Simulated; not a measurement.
Reactions of C2H8GeO, SMILES `CC[O][GeH3]`.

Isolated molecules relaxed with PBE0-D4/def2-TZVP; ΔE leaves out vibrations. CCSD(T)/CBS adds triple-zeta CCSD(T) − MP2 to the extrapolated MP2 energy (def2 sets, frozen cores). This one scheme is used for every species. DFT in def2-TZVPP. def2 core potentials past Kr. For Ga, Ge, I, Se outer-core shells are correlated without core-valence functions, which leaves a few kJ/mol of doubt a bond. Scalar relativity is left out up to krypton. One conformer a species, not always the lowest.

| reaction | HF/CBS(def2) (kJ/mol) | PBE0-D4 (kJ/mol) |
| --- | --- | --- |
| `CC[O][GeH3]` + `F[BH][AlH][F]` → `[F][AlH][GeH3]` + `CCOBF` | -199 | -212 |
| `CC[O][GeH3]` + `CC#COC` → `CC#C[O][GeH3]` + `CCOC` | -17 | -18 |
| `CC[O][GeH3]` + `C[Si](F)(F)I` → `[GeH3][I]` + `CCO[Si](C)(F)F` | -118 | -100 |
| `CC[O][GeH3]` + `O[SiH2]S` → `O[SiH](S)[GeH3]` + `CCO` | 42 | 3 |
| `CC[O][GeH3]` + `C#C[SiH2][AlH2]` → `C#C[SiH2][GeH3]` + `CC[O][AlH2]` | -127 | -128 |
| `CC[O][GeH3]` + `NC[SiH3]` → `N[CH]([SiH3])[GeH3]` + `CCO` | 62 | 33 |
| `CC[O][GeH3]` + `CNBF` → `C[N]([GeH3])BF` + `CCO` | 36 | 23 |
| `CC[O][GeH3]` + `[GaH2][SeH]` → `C[Se][GaH2]` + `C[O][GeH3]` | 30 | 23 |

(1) Give the CCSD(T)/CBS values in the same order. (An estimate is asked.)

Largest T1 diagnostic: 0.014, for `F[BH][AlH][F]`.

Answers

(1) The calculation gave: -205, -16, -99, 16, -133, 34, 21, 23 kJ/mol.

Wall-clock times of runs on species here (5 to 15 atoms): PBE0-D4/def2-TZVPP single point (23 runs), 0.85 to 6.5 s each on 2 to 4 threads, plus one NVIDIA H100 GPU for one of the runs; PBE0-D4/def2-TZVP vibrational analysis (18 runs), 13 s to 5.2 min each on 2 to 4 threads. They ran on various AMD EPYC, Arm Neoverse and Intel Xeon processors (where recorded). Some hosts and some GPUs were shared with other jobs. The program was a development build.
